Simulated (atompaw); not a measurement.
# molybdenum (Mo): PAW (atompaw) pseudisation with PBE, scalar-relativistic reference atom.

Input for atompaw 4.2.0.5:

```
Mo 42
GGA-PBE scalarrelativistic loggrid 1500 logderivrange -5 5 251
5 5 4 0 0 0
5 0 1
5 1 0
4 2 5
0 0 0
c
c
c
c
v
c
c
v
v
c
v
2
3.00 2.35 2.95 2.50
y
3.65
n
n
y
1.45
n
custom polynom2 7 10 vanderbiltortho besselshape
bessel
3.00
3.00
1.90
2.60
1.45
1.45
PWSCFOUT
UPFDX 0.0125d0 UPFXMIN -7.d0 UPFZMESH 42.d0
END
```

Command:

```bash
atompaw < Mo.input > Mo.log
```

The program printed (summary file):

```
Completed calculations for Mo (AE)

 Exchange-correlation type: GGA, Perdew-Burke-Ernzerhof

 Radial integration grid is logarithmic
 r0 =   2.0453037E-04 h =   8.5902757E-03   n =      1500 rmax =   8.0000000E+01

 Scalar relativistic calculation

 AEatom converged in  34 iterations
   nz     =  42.00
   delta  =       1.449455579141E-16

 All Electron Orbital energies:
  n  l      occupancy      energy
  1  0      2.0000000E+00 -1.4569408E+03
  2  0      2.0000000E+00 -2.0576913E+02
  3  0      2.0000000E+00 -3.5024544E+01
  4  0      2.0000000E+00 -4.7294282E+00
  5  0      1.0000000E+00 -3.0036369E-01
  2  1      6.0000000E+00 -1.8395012E+02
  3  1      6.0000000E+00 -2.7873950E+01
  4  1      6.0000000E+00 -2.8286402E+00
  5  1      0.0000000E+00 -7.6682880E-02
  3  2      1.0000000E+01 -1.6241659E+01
  4  2      5.0000000E+00 -2.7584139E-01

 Total energy
   Total                    :    -8097.23876949953592

 ---
 Completed calculations for Mo (SC)

 Exchange-correlation type: GGA, Perdew-Burke-Ernzerhof

 Radial integration grid is logarithmic
 r0 =   2.0453037E-04 h =   8.5902757E-03   n =      1500 rmax =   8.0000000E+01

 Scalar relativistic calculation

 SCatom converged in   1 iterations
   nz     =  42.00
   delta  =       9.014012847954E-17

 Valence Electron Orbital energies:
  n  l      occupancy      energy
   5  0      1.0000000E+00 -3.0036369E-01
   4  1      6.0000000E+00 -2.8286402E+00
   5  1      0.0000000E+00 -7.6682880E-02
   4  2      5.0000000E+00 -2.7584139E-01

 Total energy
   Total                    :    -8097.23876949885380
   Valence                  :     -323.92573616540028

 PAW parameters:
       lmax =            2
         rc =    3.0055958373128777
        irc =         1118
   rc_shape =    2.3629943488496887
    rc_vloc =    2.9543956130981917
    rc_core =    2.5094574837779620
   Vloc: truncated form - Vps(r)=A.sin(qr)/r for r<rc
   Projector type: improved polynomial pseudization + Vanderbilt ortho.
   Bessel compensation charge shape zeroed at   2.3630E+00

 Number of basis functions     6
 No.   n  nodes  l      Energy         Cp coeff         Occ
  1    5    4    0   -0.3003637E+00  0.4365392E+01  0.1000000E+01
  2  999    5    0    0.3650000E+01  0.7158419E+00  0.0000000E+00
  3    4    2    1   -0.2828640E+01 -0.3913333E+00  0.6000000E+01
  4    5    3    1   -0.7668288E-01  0.3741858E+02  0.0000000E+00
  5    4    1    2   -0.2758414E+00 -0.3945131E+01  0.5000000E+01
  6  999    2    2    0.1450000E+01 -0.3898986E+01  0.0000000E+00

 Eigenvalues of overlap operator (in the basis of projectors):
    1        7.29783909E-01
    2        1.28556287E+00
    3        1.79866106E+00
    4        7.72677398E+00
    5        1.23849344E+01
    6        2.94271459E+02

 Orbital leakage outside PAW augmentation regions
   orb  is_core?  %out_of_sphere
   1 0    T           0.00
   2 0    T           0.00
   3 0    T           0.00
   4 0    T           0.04
   5 0    F          62.84
   2 1    T           0.00
   3 1    T           0.00
   4 1    F           0.29
   5 1    F          88.41
   3 2    T           0.00
   4 2    F          14.26

 Summary of PAW energies
   Total valence energy     :   -323.92573805850537
   Smooth energy            :     56.56470994329717
   One center               :   -380.49044800180252
   Smooth kinetic           :     31.28842029281694
   Vloc energy              :     24.34902246185966
   Smooth exch-corr         :     -9.73801243691096
   One-center xc            :   -237.17754113640729
```

The run took about 3.9 s on one core of a shared server CPU.
